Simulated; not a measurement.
Species: BAsH$_{5}$F, charge 0, singlet. BAsH5F (SMILES BF.[AsH3]).
B3LYP-D3(BJ)/def2-TZVP minimum from the program:
```xyz
8

B      0.1546     1.8086     0.7232
H      0.5851     1.4198     1.7671
H      0.8554     2.1738    -0.1722
F     -1.1505     2.0843     0.6485
As     0.2189    -0.8092    -0.2836
H     -0.1688    -1.1972    -1.7005
H     -0.4852    -1.9936     0.3565
H      1.5711    -1.4990    -0.3427
```
Charge 0, spin multiplicity 1.

Property: atomisation energy (electronic, to ground-state atoms), in kcal/mol. Open shells are spin-unrestricted; no spin-orbit coupling. Correlated methods leave the cores frozen (noble-gas shells, and filled d and f shells in the p block). No relativity. CBS(X,Y): correlation extrapolated as X^-3, Hartree-Fock from the larger set. A bracket is a step between two methods taken in the basis named. Double hybrids freeze cores in their MP2 part. For partners of very few electrons the exact lower level stands in for a higher one.

CCSD(T)/CBS(cc-pVTZ,cc-pVQZ) + [CCSDT(Q) - CCSD(T)]/cc-pVDZ gives 565.2 kcal/mol.

**Question.** How far off this value is PBE/def2-TZVPD, in which direction, and how far these levels: r2SCAN/def2-TZVPD, B3LYP/def2-TZVPD, wB97M-V/def2-TZVPD, B2PLYP/def2-TZVPD, CCSD(T)/CBS(cc-pVTZ,cc-pVQZ)?

**Answer.** PBE gives 568.7 kcal/mol, 3.5 kcal/mol above it. Differences of the others: r2SCAN/def2-TZVPD 3.1; B3LYP/def2-TZVPD 3.8; wB97M-V/def2-TZVPD 3.1; B2PLYP/def2-TZVPD -4.5; CCSD(T)/CBS(cc-pVTZ,cc-pVQZ) -0.6 kcal/mol.
